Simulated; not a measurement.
Db II, configuration [Rn] 5f14 6d2 7s2.

All-electron calculation, scalar-relativistic Kohn-Sham, PBEsol, spin-unpolarised, spherical densities, point nucleus. Program: a radial shooting solver on a logarithmic mesh with Libxc functionals.

Energy parts (eV):
| part | energy |
|---|---|
| total | -1075132.09 |
| kinetic | 1366272.31 |
| electron-nucleus | -2814896.99 |
| Hartree | 389687.20 |
| exchange-correlation | -16194.61 |

Orbitals (lengths in bohr, moments of r in powers of bohr; r(90%) holds 90 % of the orbital's charge):
orbital  occ.  eigenvalue (eV)       <r^4>  r(90%)      <r>
1s          2        -162334.7   9.188e-08  0.0208  0.01100
2s          2        -32046.03  0.00001170  0.0728  0.04619
2p          6        -25004.45  0.00001276  0.0743  0.04521
3s          2        -8426.431   0.0004138   0.177   0.1199
3p          6        -6530.719   0.0005660   0.192   0.1279
3d         10        -5241.011   0.0004480   0.181   0.1173
4s          2        -2316.788    0.007878   0.367   0.2567
4p          6        -1702.746     0.01206   0.409   0.2836
4d         10        -1211.328     0.01471   0.431   0.2928
4f         14        -730.6291     0.01415   0.428   0.2806
5s          2        -562.4405      0.1215   0.724   0.5142
5p          6        -362.5589      0.2153   0.836   0.5895
5d         10        -189.8507      0.3976   0.977   0.6748
5f         14         -32.2346       1.785    1.40   0.8983
6s          2         -93.2896       2.667    1.57    1.106
6p          6         -45.6174       7.446    2.03    1.408
6d          2         -10.6770       66.78    3.52    2.284
7s          2         -13.4787       129.6    4.16    2.884
7p          0          -6.5895       545.5    5.98    4.094

The highest occupied level is 6d at -10.677 eV. Summed over all electrons, <r^2> = 71.85 bohr^2, which gives a Langevin (diamagnetic) susceptibility term of -56.9 x 10^-6 cm^3/mol. For comparison, the ionisation energy in NIST's Atomic Spectra Database is 14 eV (theoretical). In exact Kohn-Sham theory the highest level is minus the ionisation energy, but local and semilocal functionals leave it too shallow, through self-interaction and a potential that decays too fast; potentials with the right tail come closer. The density falls to 0.001 e/bohr^3 at r = 4.50 bohr.

Beside tabulated values, note that spin-unpolarised runs miss the spin-polarisation part of the exchange energy of open shells, and scalar-relativistic runs lack spin-orbit coupling.

The calculation behind this took 0.31 s (wall time) on one thread (processor not recorded).
